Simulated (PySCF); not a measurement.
## Two-component Hartree-Fock for Ac(59+) (actinium, charge +59)

Start: [Ar] 3d10 4s2. Calculated with PySCF 2.14 in an uncontracted even-tempered set (16 s from 10 bohr⁻², ratio 2.8; 13 p from 13 bohr⁻², ratio 2.8; 8 d from 24 bohr⁻², ratio 2.8; 4 f from 53 bohr⁻², ratio 3): generalised Hartree-Fock with the X2C-1e Hamiltonian and a Gaussian nucleus; one run each with spin-orbit coupling (SO) switched off, then screened by Boettger's factors.

```csv
spinor shell,electrons,"ε, spin-free (eV)","ε, screened SO (eV)",weight of nominal j (screened SO),"rms radius, screened SO (bohr)"
1s1/2,2,-110987.8,-110928.2,1.000,0.0161
2s1/2,2,-23504.2,-23486.4,1.000,0.0648
2p1/2,2,-20345.4,-22741.9,1.000,0.0545
3s1/2,2,-8367.3,-8362.4,1.000,0.164
3p1/2,2,-7459.9,-8036.0,1.000,0.155
3p3/2,4,-7459.9,-7245.6,1.000,0.172
3d3/2,4,-6653.9,-6752.0,1.000,0.148
3d5/2,6,-6653.9,-6587.2,1.000,0.153
4s1/2,2,-4067.7,-4066.7,1.000,0.337
```

(1) Where does 2p3/2 lie, and what is the 2p spin-orbit splitting (screened SO)?

```csv
quantity,spin-free,screened SO
E (hartree),-22783.14513,-22846.85566
M_J,0,0
⟨J²⟩,0.000,0.000
⟨L²⟩,0.000,0.145
⟨S²⟩,0.000,0.145
```

Breit and QED terms are absent; they matter most for the inner s and p1/2 levels.

Densities and radii are taken from the X2C orbitals without a picture-change correction, which distorts them close to the nucleus.

Without spin-orbit coupling the j labels of p, d and f shells carry no meaning; the spin-free column gives the mean over the occupied spinors of each nl shell.

## Answers

(1) At -19473.7 eV, 3268.1 eV above 2p1/2.
